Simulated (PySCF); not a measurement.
PySCF job for Al2(mu-NH2)2(Me)4 (C4H16Al2N2), SMILES [CH3][Al]([CH3])[NH2].[CH3][Al]([CH3])[NH2] (of the two monomers; the molecule is their bridged dimer), neutral, multiplicity 1, B3LYP/pcSseg-1. Coordinates come from a ωB97X-D3(BJ)/def2-SVP optimisation. The isomer is the one that the SMILES or the coordinates give; other isomers of the formula were not compared. Other conformers were not sampled.

```python
import numpy as np
from pyscf import gto, scf, dft
from pyscf.prop.nmr import rks as nmr

mol = gto.M(
    atom='''
    Al    0.00000000   -0.00000000    1.41478717
    Al   -0.00000000    0.00000000   -1.41478717
    N    -1.37333319   -0.00000000    0.00000000
    H    -1.98327139   -0.81857274   -0.00000000
    H    -1.98327139    0.81857274   -0.00000000
    C    -0.00000000    1.74134468    2.33108182
    H     0.88489143    1.87049834    2.97936474
    H     0.00000000    2.58552273    1.61760579
    H    -0.88489144    1.87049834    2.97936474
    C     0.00000000   -1.74134468    2.33108182
    H     0.88489144   -1.87049835    2.97936474
    H    -0.88489144   -1.87049835    2.97936473
    H     0.00000000   -2.58552273    1.61760578
    N     1.37333319    0.00000000   -0.00000000
    H     1.98327139   -0.81857274    0.00000000
    H     1.98327139    0.81857274    0.00000000
    C    -0.00000000    1.74134468   -2.33108182
    H     0.88489144    1.87049835   -2.97936473
    H    -0.88489144    1.87049835   -2.97936474
    H    -0.00000000    2.58552273   -1.61760578
    C     0.00000000   -1.74134468   -2.33108182
    H     0.88489144   -1.87049834   -2.97936474
    H    -0.00000000   -2.58552273   -1.61760579
    H    -0.88489143   -1.87049834   -2.97936474
    ''',
    basis='pcSseg-1',
    charge=0,
    spin=0,
    max_memory=1600,
    verbose=3,
)
mf = dft.RKS(mol, xc='b3lyp').density_fit(auxbasis='def2-universal-jkfit')
mf.grids.level = 3
mf.conv_tol = 1e-10
mf.max_cycle = 100
mf.kernel()
n = nmr.NMR(mf)
n.verbose = 2
n.max_cycle_cphf = 60
sigma = n.kernel()
print('atom   isotropic/ppm   span/ppm')
for i, s in enumerate(sigma):
    w = np.linalg.eigvalsh((s + s.T) / 2)
    print(f'{mol.atom_symbol(i):2s}{i + 1:3d} {w.mean():14.3f} {w[2] - w[0]:11.3f}')
```

It prints:

```
converged SCF energy = -756.626316002754
atom   isotropic/ppm   span/ppm
Al  1        396.785     123.497
Al  2        396.785     123.497
N   3        228.048       5.072
H   4         30.985      14.052
H   5         30.985      14.052
C   6        191.392       3.738
H   7         32.076      11.243
H   8         32.153      10.607
H   9         32.076      11.243
C  10        191.392       3.738
H  11         32.076      11.243
H  12         32.076      11.243
H  13         32.153      10.607
N  14        228.048       5.072
H  15         30.985      14.052
H  16         30.985      14.052
C  17        191.392       3.738
H  18         32.076      11.243
H  19         32.076      11.243
H  20         32.153      10.607
C  21        191.392       3.738
H  22         32.076      11.243
H  23         32.153      10.607
H  24         32.076      11.243
```

The calculation finished and met its thresholds.

Cost: very roughly 3 core-minutes.
